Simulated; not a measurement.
C₄H₂Li₂⁺, that is (LiCCH)2 ring with one electron fewer. Charge 1, multiplicity 2. Geometry PBE0-D4/def2-SVP, that of the neutral singlet.

```xyz
8

Li    0.629   -1.028   -0.143
C    -1.116   -0.759    0.969
C    -1.471   -1.817    1.496
Li   -0.625    1.029    0.148
C     1.119    0.759   -0.967
C     1.470    1.817   -1.498
H    -1.817   -2.719    1.975
H     1.811    2.719   -1.980
```

At PBE-D4/def2-TZVP the gap within one spin of the charge 1 doublet nearly closes, so an electron or hole may be smeared out by delocalisation error.

(1) Estimate the α-spin orbital energies around the gap (eV) with PBE-D4/def2-TZVP, r2SCAN-D4/def2-TZVP, PBE0-D4/def2-TZVP.

Results:

(1) 
```csv
orbital,PBE-D4/def2-TZVP,r2SCAN-D4/def2-TZVP,PBE0-D4/def2-TZVP
HOMO−5,-13.41,-13.77,-15.04
HOMO−4,-12.52,-12.87,-14.06
HOMO−3,-12.52,-12.86,-13.84
HOMO−2,-12.41,-12.75,-13.73
HOMO−1,-12.22,-12.44,-13.50
HOMO,-12.16,-12.38,-13.44
LUMO,-6.14,-5.85,-5.23
LUMO+1,-5.76,-5.38,-4.84
LUMO+2,-5.21,-4.89,-4.25
LUMO+3,-5.14,-4.81,-4.04
LUMO+4,-4.55,-3.78,-3.87
LUMO+5,-4.11,-3.30,-3.43
β HOMO,-11.69,-11.55,-11.97
β LUMO,-11.55,-11.39,-10.98
```

Wall time of the runs with 8 atoms in the input: PBE-D4/def2-TZVP single point, 1.8 s; PBE0-D4/def2-TZVP single point, 2.8 s; r2SCAN-D4/def2-TZVP single point, 3.5 s. They ran on 4 threads of Arm Neoverse V2. This isn't a like-for-like benchmark. The hosts were shared with other jobs. The program was a development build.
